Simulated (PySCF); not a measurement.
PySCF job for silole cation (C4H6Si), SMILES C1=C[SiH2]C=C1 (connectivity only; charge and spin as stated), charge +1, multiplicity 2, PBE/def2-TZVP. Geometry: PBE-D3(BJ)/def2-SVP. The multiplicity is an assumed one; no other spin state was optimised.

```python
import numpy as np
from pyscf import gto, scf, dft, lo
from pyscf.data import radii
from pyscf.prop.polarizability import uks as pol

mol = gto.M(
    atom='''
    C    -0.00000000    0.71611165   -1.35729851
    C    -0.00000000    1.33356467   -0.09196465
    Si    0.00000000   -0.00000000    1.27471141
    C    -0.00000000   -1.33356466   -0.09196465
    C    -0.00000000   -0.71611165   -1.35729851
    H     0.00000001    1.28497441   -2.30292736
    H     0.00000000    2.43338480   -0.00291532
    H    -1.26139682    0.00000000    2.07844177
    H     1.26139683    0.00000000    2.07844177
    H     0.00000000   -2.43338479   -0.00291532
    H     0.00000001   -1.28497440   -2.30292736
    ''',
    basis='def2-TZVP',
    charge=1,
    spin=1,
    max_memory=1600,
    verbose=4,
)
mf = dft.UKS(mol, xc='pbe').density_fit(auxbasis='def2-universal-jkfit')
mf.grids.level = 3
mf.conv_tol = 1e-10
mf.max_cycle = 100
mf.kernel()
fine, coarse = mf.grids, dft.Grids(mol).set(level=1).build(with_non0tab=True)
for _ in range(3):  # follow internal instabilities
    mf.grids = coarse
    mo, _, stable, _ = mf.stability(return_status=True, nroots=4)
    mf.grids = fine
    if stable:
        break
    mf.kernel(mf.make_rdm1(mo, mf.mo_occ))
mf.analyze()

# [left out here: the lines that compute and print the populations, bond orders and multipoles]
```

It prints:

```
PySCF version 2.14.0

[INPUT] verbose = 4
[INPUT] num. atoms = 11
[INPUT] num. electrons = 43
[INPUT] charge = 1
[INPUT] spin (= nelec alpha-beta = 2S) = 1
[INPUT] symmetry False subgroup None
[INPUT] Mole.unit = angstrom
[INPUT] Symbol           X                Y                Z      unit          X                Y                Z       unit  Magmom
[INPUT]  1 C      0.000000000000   0.716111650000  -1.357298510000 AA    0.000000000000   1.353254893110  -2.564922453180 Bohr   0.0
[INPUT]  2 C      0.000000000000   1.333564670000  -0.091964650000 AA    0.000000000000   2.520071995696  -0.173788001641 Bohr   0.0
[INPUT]  3 Si     0.000000000000   0.000000000000   1.274711410000 AA    0.000000000000   0.000000000000   2.408855452758 Bohr   0.0
[INPUT]  4 C      0.000000000000  -1.333564660000  -0.091964650000 AA    0.000000000000  -2.520071976799  -0.173788001641 Bohr   0.0
[INPUT]  5 C      0.000000000000  -0.716111650000  -1.357298510000 AA    0.000000000000  -1.353254893110  -2.564922453180 Bohr   0.0
[INPUT]  6 H      0.000000010000   1.284974410000  -2.302927360000 AA    0.000000018897   2.428249711975  -4.351901995168 Bohr   0.0
[INPUT]  7 H      0.000000000000   2.433384800000  -0.002915320000 AA    0.000000000000   4.598430827680  -0.005509156365 Bohr   0.0
[INPUT]  8 H     -1.261396820000   0.000000000000   2.078441770000 AA   -2.383694524197   0.000000000000   3.927685711156 Bohr   0.0
[INPUT]  9 H      1.261396830000   0.000000000000   2.078441770000 AA    2.383694543095   0.000000000000   3.927685711156 Bohr   0.0
[INPUT] 10 H      0.000000000000  -2.433384790000  -0.002915320000 AA    0.000000000000  -4.598430808782  -0.005509156365 Bohr   0.0
[INPUT] 11 H      0.000000010000  -1.284974400000  -2.302927360000 AA    0.000000018897  -2.428249693077  -4.351901995168 Bohr   0.0

nuclear repulsion = 197.324748129137
number of shells = 81
number of NR pGTOs = 295
number of NR cGTOs = 197
basis = def2-TZVP
ecp = {}


[settings echo left out]
[...]
spin density of  7 H =     -0.00388
spin density of  8 H =     -0.00388
spin density of  9 H =     -0.01253
spin density of  10 H =     -0.00294
 ** Mulliken pop alpha/beta on meta-lowdin orthogonal AOs **
 ** Mulliken pop       alpha | beta **
pop of  0 C 1s        0.99993 | 0.99993
pop of  0 C 2s        0.51278 | 0.51123
pop of  0 C 3s        0.00192 | 0.00197
pop of  0 C 4s        0.00026 | 0.00027
pop of  0 C 5s        0.00003 | 0.00004
pop of  0 C 2px       0.45444 | 0.36244
pop of  0 C 2py       0.52002 | 0.52067
pop of  0 C 2pz       0.54513 | 0.54960
pop of  0 C 3px       0.00050 | 0.00021
pop of  0 C 3py       0.00282 | 0.00284
pop of  0 C 3pz       0.00215 | 0.00217
pop of  0 C 4px       0.00008 | 0.00007
pop of  0 C 4py       0.00031 | 0.00032
pop of  0 C 4pz       0.00032 | 0.00034
pop of  0 C 3dxy      0.00035 | 0.00030
pop of  0 C 3dyz      0.00048 | 0.00044
pop of  0 C 3dz^2     0.00096 | 0.00109
pop of  0 C 3dxz      0.00058 | 0.00031
pop of  0 C 3dx2-y2    0.00088 | 0.00098
pop of  0 C 4dxy      0.00001 | 0.00000
pop of  0 C 4dyz      0.00030 | 0.00031
pop of  0 C 4dz^2     0.00010 | 0.00010
pop of  0 C 4dxz      0.00003 | 0.00001
pop of  0 C 4dx2-y2    0.00008 | 0.00009
pop of  0 C 4f-3      0.00021 | 0.00022
pop of  0 C 4f-2      0.00001 | 0.00000
pop of  0 C 4f-1      0.00052 | 0.00052
pop of  0 C 4f+0      0.00010 | 0.00012
pop of  0 C 4f+1      0.00006 | 0.00006
pop of  0 C 4f+2      0.00019 | 0.00023
pop of  0 C 4f+3      0.00010 | 0.00008
pop of  1 C 1s        0.99993 | 0.99993
pop of  1 C 2s        0.57600 | 0.55709
pop of  1 C 3s        0.00141 | 0.00152
pop of  1 C 4s        0.00077 | 0.00073
pop of  1 C 5s        0.00008 | 0.00008
pop of  1 C 2px       0.54651 | 0.13844
pop of  1 C 2py       0.59566 | 0.58715
pop of  1 C 2pz       0.56703 | 0.56096
pop of  1 C 3px       0.00110 | 0.00047
pop of  1 C 3py       0.00148 | 0.00154
pop of  1 C 3pz       0.00189 | 0.00195
pop of  1 C 4px       0.00015 | 0.00011
pop of  1 C 4py       0.00048 | 0.00046
pop of  1 C 4pz       0.00044 | 0.00048
pop of  1 C 3dxy      0.00047 | 0.00040
pop of  1 C 3dyz      0.00098 | 0.00096
pop of  1 C 3dz^2     0.00039 | 0.00051
pop of  1 C 3dxz      0.00021 | 0.00008
pop of  1 C 3dx2-y2    0.00073 | 0.00143
pop of  1 C 4dxy      0.00007 | 0.00007
pop of  1 C 4dyz      0.00014 | 0.00014
pop of  1 C 4dz^2     0.00020 | 0.00020
pop of  1 C 4dxz      0.00007 | 0.00004
pop of  1 C 4dx2-y2    0.00017 | 0.00016
pop of  1 C 4f-3      0.00029 | 0.00044
pop of  1 C 4f-2      0.00000 | 0.00000
pop of  1 C 4f-1      0.00042 | 0.00038
pop of  1 C 4f+0      0.00009 | 0.00013
pop of  1 C 4f+1      0.00005 | 0.00001
pop of  1 C 4f+2      0.00010 | 0.00018
pop of  1 C 4f+3      0.00007 | 0.00009
pop of  2 Si 1s        0.99999 | 0.99999
pop of  2 Si 2s        0.99978 | 0.99978
pop of  2 Si 3s        0.53798 | 0.54126
pop of  2 Si 4s        0.00216 | 0.00220
pop of  2 Si 5s        0.00015 | 0.00015
pop of  2 Si 2px       0.99990 | 0.99990
pop of  2 Si 2py       0.99989 | 0.99989
pop of  2 Si 2pz       0.99989 | 0.99989
pop of  2 Si 3px       0.45563 | 0.45605
pop of  2 Si 3py       0.29799 | 0.31137
pop of  2 Si 3pz       0.36560 | 0.37136
pop of  2 Si 4px       0.00572 | 0.00578
pop of  2 Si 4py       0.00410 | 0.00437
pop of  2 Si 4pz       0.00583 | 0.00604
pop of  2 Si 5px       0.00008 | 0.00009
pop of  2 Si 5py       0.00050 | 0.00051
pop of  2 Si 5pz       0.00027 | 0.00028
pop of  2 Si 6px       0.00002 | 0.00002
pop of  2 Si 6py       0.00005 | 0.00004
pop of  2 Si 6pz       0.00005 | 0.00005
pop of  2 Si 3dxy      0.00267 | 0.00000
pop of  2 Si 3dyz      0.00362 | 0.00370
pop of  2 Si 3dz^2     0.00080 | 0.00087
pop of  2 Si 3dxz      0.00325 | 0.00339
pop of  2 Si 3dx2-y2    0.00293 | 0.00309
pop of  2 Si 4dxy      0.00010 | 0.00000
pop of  2 Si 4dyz      0.00073 | 0.00084
pop of  2 Si 4dz^2     0.00037 | 0.00038
pop of  2 Si 4dxz      0.00133 | 0.00130
pop of  2 Si 4dx2-y2    0.00103 | 0.00103
pop of  2 Si 4f-3      0.00004 | 0.00002
pop of  2 Si 4f-2      0.00002 | 0.00000
pop of  2 Si 4f-1      0.00005 | 0.00005
pop of  2 Si 4f+0      0.00006 | 0.00008
pop of  2 Si 4f+1      0.00015 | 0.00019
pop of  2 Si 4f+2      0.00077 | 0.00079
pop of  2 Si 4f+3      0.00007 | 0.00007
pop of  3 C 1s        0.99993 | 0.99993
pop of  3 C 2s        0.57600 | 0.55709
pop of  3 C 3s        0.00141 | 0.00152
pop of  3 C 4s        0.00077 | 0.00073
pop of  3 C 5s        0.00008 | 0.00008
pop of  3 C 2px       0.54652 | 0.13844
pop of  3 C 2py       0.59566 | 0.58715
pop of  3 C 2pz       0.56703 | 0.56096
pop of  3 C 3px       0.00110 | 0.00047
pop of  3 C 3py       0.00148 | 0.00154
pop of  3 C 3pz       0.00189 | 0.00195
pop of  3 C 4px       0.00015 | 0.00011
pop of  3 C 4py       0.00048 | 0.00046
pop of  3 C 4pz       0.00044 | 0.00048
pop of  3 C 3dxy      0.00047 | 0.00040
pop of  3 C 3dyz      0.00098 | 0.00096
pop of  3 C 3dz^2     0.00039 | 0.00051
pop of  3 C 3dxz      0.00021 | 0.00008
pop of  3 C 3dx2-y2    0.00073 | 0.00143
pop of  3 C 4dxy      0.00007 | 0.00007
pop of  3 C 4dyz      0.00014 | 0.00014
pop of  3 C 4dz^2     0.00020 | 0.00020
pop of  3 C 4dxz      0.00007 | 0.00004
pop of  3 C 4dx2-y2    0.00017 | 0.00016
pop of  3 C 4f-3      0.00029 | 0.00044
pop of  3 C 4f-2      0.00000 | 0.00000
pop of  3 C 4f-1      0.00042 | 0.00038
pop of  3 C 4f+0      0.00009 | 0.00013
pop of  3 C 4f+1      0.00005 | 0.00001
pop of  3 C 4f+2      0.00010 | 0.00018
pop of  3 C 4f+3      0.00007 | 0.00009
pop of  4 C 1s        0.99993 | 0.99993
pop of  4 C 2s        0.51278 | 0.51123
pop of  4 C 3s        0.00192 | 0.00197
pop of  4 C 4s        0.00026 | 0.00027
pop of  4 C 5s        0.00003 | 0.00004
pop of  4 C 2px       0.45444 | 0.36244
pop of  4 C 2py       0.52002 | 0.52067
pop of  4 C 2pz       0.54513 | 0.54960
pop of  4 C 3px       0.00050 | 0.00021
pop of  4 C 3py       0.00282 | 0.00284
pop of  4 C 3pz       0.00215 | 0.00217
pop of  4 C 4px       0.00008 | 0.00007
pop of  4 C 4py       0.00031 | 0.00032
pop of  4 C 4pz       0.00032 | 0.00034
pop of  4 C 3dxy      0.00035 | 0.00030
pop of  4 C 3dyz      0.00048 | 0.00044
pop of  4 C 3dz^2     0.00096 | 0.00109
pop of  4 C 3dxz      0.00058 | 0.00031
pop of  4 C 3dx2-y2    0.00088 | 0.00098
pop of  4 C 4dxy      0.00001 | 0.00000
pop of  4 C 4dyz      0.00030 | 0.00031
pop of  4 C 4dz^2     0.00010 | 0.00010
pop of  4 C 4dxz      0.00003 | 0.00001
pop of  4 C 4dx2-y2    0.00008 | 0.00009
pop of  4 C 4f-3      0.00021 | 0.00022
pop of  4 C 4f-2      0.00001 | 0.00000
pop of  4 C 4f-1      0.00052 | 0.00052
pop of  4 C 4f+0      0.00010 | 0.00012
pop of  4 C 4f+1      0.00006 | 0.00006
pop of  4 C 4f+2      0.00019 | 0.00023
pop of  4 C 4f+3      0.00010 | 0.00008
pop of  5 H 1s        0.40406 | 0.40699
pop of  5 H 2s        0.00347 | 0.00350
pop of  5 H 3s        0.00185 | 0.00184
pop of  5 H 2px       0.00003 | 0.00002
pop of  5 H 2py       0.00016 | 0.00016
pop of  5 H 2pz       0.00028 | 0.00029
pop of  6 H 1s        0.39549 | 0.40796
pop of  6 H 2s        0.00325 | 0.00337
pop of  6 H 3s        0.00186 | 0.00180
pop of  6 H 2px       0.00007 | 0.00000
pop of  6 H 2py       0.00037 | 0.00043
pop of  6 H 2pz       0.00003 | 0.00003
pop of  7 H 1s        0.49383 | 0.49773
pop of  7 H 2s        0.00325 | 0.00326
pop of  7 H 3s        0.00020 | 0.00021
pop of  7 H 2px       0.00133 | 0.00135
pop of  7 H 2py       0.00006 | 0.00000
pop of  7 H 2pz       0.00055 | 0.00056
pop of  8 H 1s        0.49383 | 0.49773
pop of  8 H 2s        0.00325 | 0.00326
pop of  8 H 3s        0.00020 | 0.00021
pop of  8 H 2px       0.00133 | 0.00135
pop of  8 H 2py       0.00006 | 0.00000
pop of  8 H 2pz       0.00055 | 0.00056
pop of  9 H 1s        0.39549 | 0.40796
pop of  9 H 2s        0.00325 | 0.00337
pop of  9 H 3s        0.00186 | 0.00180
pop of  9 H 2px       0.00007 | 0.00000
pop of  9 H 2py       0.00037 | 0.00043
pop of  9 H 2pz       0.00003 | 0.00003
pop of  10 H 1s        0.40406 | 0.40699
pop of  10 H 2s        0.00347 | 0.00350
pop of  10 H 3s        0.00185 | 0.00184
pop of  10 H 2px       0.00003 | 0.00002
pop of  10 H 2py       0.00016 | 0.00016
pop of  10 H 2pz       0.00028 | 0.00029
In total            22.00000 | 21.00000
 [note: PySCF takes these on meta-Lowdin orbitals]
 ** Mulliken atomic charges   ( Nelec_alpha | Nelec_beta ) **
charge of  0C =     -0.00261  (     3.04566      2.95695 )
charge of  1C =     -0.15352  (     3.29739      2.85613 )
charge of  2Si =      0.59161  (     6.69358      6.71481 )
charge of  3C =     -0.15353  (     3.29739      2.85614 )
charge of  4C =     -0.00262  (     3.04566      2.95696 )
charge of  5H =      0.17734  (     0.40986      0.41280 )
charge of  6H =      0.18533  (     0.40107      0.41360 )
charge of  7H =     -0.00234  (     0.49923      0.50311 )
charge of  8H =     -0.00234  (     0.49923      0.50311 )
charge of  9H =      0.18533  (     0.40107      0.41360 )
charge of  10H =      0.17734  (     0.40986      0.41280 )

WARN: System has nonzero charge 1; the dipole moment is origin-dependent.
Location of origin: [0. 0. 0.]

Dipole moment(X, Y, Z, Debye):  0.00000,  0.00009, -1.23109
Mulliken charges [-0.0378 -0.0751  0.2425 -0.0751 -0.0378  0.2026  0.2055  0.0835  0.0835
  0.2055  0.2026] spin [ 0.0857  0.4462 -0.0119  0.4462  0.0857 -0.0043 -0.0167 -0.0049 -0.0049
 -0.0167 -0.0043]
lowdin charges [-0.041  -0.0421  0.4269 -0.0421 -0.041   0.1749  0.1654  0.0294  0.0294
  0.1654  0.1749] spin [ 0.1176  0.368   0.0392  0.368   0.1176 -0.0006 -0.0015 -0.0031 -0.0031
 -0.0015 -0.0006]
meta_lowdin charges [-0.0026 -0.1535  0.5916 -0.1535 -0.0026  0.1773  0.1853 -0.0023 -0.0023
  0.1853  0.1773] spin [ 0.0887  0.4413 -0.0212  0.4413  0.0887 -0.0029 -0.0125 -0.0039 -0.0039
 -0.0125 -0.0029]
bond order C1-C2: Mayer 1.483, Wiberg (Lowdin) 1.666
bond order C1-Si3: Mayer 0.063, Wiberg (Lowdin) 0.241
bond order C2-Si3: Mayer 0.941, Wiberg (Lowdin) 1.061
bond order C1-C4: Mayer 0.080, Wiberg (Lowdin) 0.304
bond order C2-C4: Mayer 0.111, Wiberg (Lowdin) 0.215
bond order Si3-C4: Mayer 0.941, Wiberg (Lowdin) 1.061
bond order C1-C5: Mayer 1.320, Wiberg (Lowdin) 1.475
bond order C2-C5: Mayer 0.080, Wiberg (Lowdin) 0.304
bond order Si3-C5: Mayer 0.063, Wiberg (Lowdin) 0.241
bond order C4-C5: Mayer 1.483, Wiberg (Lowdin) 1.666
bond order C1-H6: Mayer 0.912, Wiberg (Lowdin) 0.824
bond order C2-H7: Mayer 0.917, Wiberg (Lowdin) 0.861
bond order Si3-H8: Mayer 0.916, Wiberg (Lowdin) 0.893
bond order Si3-H9: Mayer 0.916, Wiberg (Lowdin) 0.893
bond order C4-H10: Mayer 0.917, Wiberg (Lowdin) 0.861
bond order C5-H11: Mayer 0.912, Wiberg (Lowdin) 0.824
dipole / D [ 0.0000e+00  1.0000e-04 -1.2311e+00] traceless quadrupole (Buckingham) / D A [[-12.2777  -0.      -0.    ]
 [ -0.       5.8706  -0.    ]
 [ -0.      -0.       6.4071]]
ESP charges [ 0.0107 -0.0688  0.3015 -0.0688  0.0107  0.1725  0.1945  0.0404  0.0404
  0.1945  0.1725]
Isotropic polarizability 65.8675541383
Polarizability anisotropy 34.055383854
```

Self-consistency was reached.
